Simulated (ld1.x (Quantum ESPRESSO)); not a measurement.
PBEsol RRKJ dataset for Sb, scalar-relativistic all-electron reference.

- Element: Sb (Z = 51)
- Generator: ld1.x (Quantum ESPRESSO) 7.5
- Type: norm-conserving RRKJ (Kleinman–Bylander form)
- Functional: PBEsol
- Relativity: scalar-relativistic
- Frozen core: [Kr]
- Valence charge: 15
- Reference configuration: 4d10 5s1.75 5p3.25
- Partial waves: 5s (bound): rc 1.45 bohr; 5p (bound): rc 1.65 bohr; 4d (bound): rc 1.60 bohr
- Local potential: the d channel
- Core correction: Bessel-smoothed model core inside 0.95 bohr
- rho0: 0.001

Problem. Is a potential produced?

Solution. No. ld1.x (Quantum ESPRESSO) 7.5 stopped with "compute_chi: n is too large": the Bessel-function wave could not be built (negative determinant in compute_phi), and the routine for χ then failed on it.

Cost: the calculation behind this lasted 0.7 s of wall time on one thread (processor not recorded).
